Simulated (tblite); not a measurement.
Compound: C6H8OSSi.
Atom-mapped SMILES: `[CH:1]#[C:2][Si@H:3]([O:4][CH:5]=[CH2:6])[S:7][CH:8]=[CH2:9]` (hydrogens: H10 on C1; H11 on Si3; H12 on C5; H13, H14 on C6; H15 on C8; H16, H17 on C9)

A start from a force field or distance geometry was refined with tblite, GFN2-xTB geometry optimisation, gas phase. Values at the start:

```
coordinate    start
     C1≡C2  1.207 Å
    C1–H10  1.070 Å
    C2–Si3  1.833 Å
    Si3–O4  1.714 Å
    Si3–S7  2.153 Å
   Si3–H11  1.475 Å
     O4–C5  1.368 Å
     C5=C6  1.326 Å
    C5–H12  1.102 Å
    C6–H13  1.097 Å
    C6–H14  1.079 Å
     S7–C8  1.784 Å
     C8=C9  1.340 Å
    C8–H15  1.085 Å
    C9–H16  1.056 Å
    C9–H17  1.090 Å
 C1–C2–Si3   178.8°
 C2–Si3–O4   111.5°
 C2–Si3–S7   105.8°
 Si3–O4–C5   128.7°
 Si3–S7–C8   105.6°
 O4–Si3–S7   107.3°
  O4–C5–C6   122.8°
  S7–C8–C9   119.3°
```

**Question.** How do these coordinates change at the GFN2-xTB level?

**Answer.** 
| coordinate | GFN2-xTB (Å or °) | change |
| --- | --- | --- |
| Si3–O4 | 1.618 | -0.096 |
| S7–C8 | 1.758 | -0.026 |
| O4–C5 | 1.344 | -0.024 |
| C6–H13 | 1.073 | -0.024 |
| C2–Si3 | 1.854 | +0.021 |
| C9–H16 | 1.076 | +0.020 |
| C5–H12 | 1.083 | -0.019 |
| C8=C9 | 1.322 | -0.018 |
| C1–H10 | 1.052 | -0.018 |
| C9–H17 | 1.076 | -0.014 |
| Si3–H11 | 1.462 | -0.013 |
| Si3–S7 | 2.144 | -0.009 |
| C5=C6 | 1.319 | -0.007 |
| C8–H15 | 1.079 | -0.006 |
| C6–H14 | 1.075 | -0.004 |
| C1≡C2 | 1.203 | -0.004 |
| O4–Si3–S7 | 100.7 | -6.6 |
| Si3–S7–C8 | 99.0 | -6.6 |
| C2–Si3–S7 | 109.5 | +3.7 |
| S7–C8–C9 | 122.9 | +3.6 |
| O4–C5–C6 | 125.9 | +3.1 |
| C2–Si3–O4 | 114.2 | +2.7 |
| Si3–O4–C5 | 131.4 | +2.7 |
| C1–C2–Si3 | 177.5 | -1.3 |

The energy falls by 57.7 kJ/mol over 180 L-BFGS steps, the largest force on an atom goes from 1.86 to 0.008 eV/Å, and the atoms move by 1.256 Å rms after alignment. The bond that changes most is Si3–O4 (oxygen-bound silicon to silyl ether oxygen), which shortens by 0.096 Å. Bonds longer at the end by more than 0.005 Å: 2 of 16; shorter: 12. Among the dihedrals that turn most is Si3–O4–C5–H12, from -112° to 174°. Rotational constants go from 1590, 698.1, 536.3 to 2134, 690.6, 548.6 MHz.

Its GFN2-xTB frequencies are all real (lowest 33 cm⁻¹). The numbers are those of one conformer.

These are computed values.

Wall times with 17 atoms in the input: GFN2-xTB harmonic vibrations run, 0.8 s; GFN2-xTB geometry optimisation, 1.8 s. They ran on one thread of Arm Neoverse V1. Each time covers all that its run computed. The hosts were shared with other jobs, which can slow a run.
